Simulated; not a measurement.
The numbers below are computed, except where a source is named.
Db+, 104 electrons, occupied as [Rn] 5f14 6d2 7s1.75 7d0.25 (fractional occupations, a model configuration).

Level of theory: scalar-relativistic Kohn-Sham, BLYP, spin-unpolarised, spherical densities, point nucleus (a radial shooting solver on a logarithmic mesh with Libxc functionals).

Energy parts (hartree):
total: -39520.8305
kinetic: 50232.8181
electron-nucleus: -103464.7337
Hartree: 14316.5348
exchange-correlation: -605.4498

Orbitals (lengths in bohr, moments of r in powers of bohr; r(max) is where P^2 peaks):
orbital  occ.  eigenvalue (hartree)       <r^4>      <r^2>   <1/r>    r(max)
1s          2             -5968.057   9.178e-08  0.0001740   162.0  0.006166
2s          2             -1178.170  0.00001169   0.002556   38.15   0.03863
2p          6             -919.1497  0.00001275   0.002515   28.72   0.03476
3s          2             -309.8196   0.0004134    0.01651   13.77    0.1108
3p          6             -240.0871   0.0005656    0.01901   11.20    0.1176
3d         10             -192.6649   0.0004478    0.01607   10.19   0.09689
4s          2             -85.21100    0.007869    0.07432   6.025    0.2457
4p          6             -62.62622     0.01205    0.09127   5.038    0.2703
4d         10             -44.55455     0.01470    0.09844   4.531    0.2728
4f         14             -26.88072     0.01414    0.09107   4.186    0.2316
5s          2             -20.70633      0.1215     0.2955   2.817    0.4950
5p          6             -13.36014      0.2152     0.3899   2.346    0.5604
5d         10              -7.01050      0.3973     0.5165   1.983    0.6209
5f         14              -1.21555       1.785     0.9638   1.465    0.7219
6s          2              -3.45886       2.669      1.366   1.213     1.019
6p          6              -1.70799       7.443      2.230  0.9216     1.248
6d          2              -0.42234       64.60      6.018  0.5633     1.781
6f          0              -0.05746       25450      127.3  0.1104     9.331
7s       1.75              -0.52191       127.6      9.242  0.4379     2.515
7p          0              -0.26579       549.3      18.94  0.3027     3.535
7d       0.25              -0.10152        7020      67.91  0.1624     6.782

The highest occupied level is 7d at -2.762 eV. The configuration is held as typed, so some empty levels lie below it. The density falls to 0.001 e/bohr^3 at r = 4.48 bohr. Summed over all electrons, <r^2> = 86.17 bohr^2, which gives a Langevin (diamagnetic) susceptibility term of -68.2 x 10^-6 cm^3/mol.

The calculation behind this needed 0.27 s of wall time on one thread (processor not recorded).
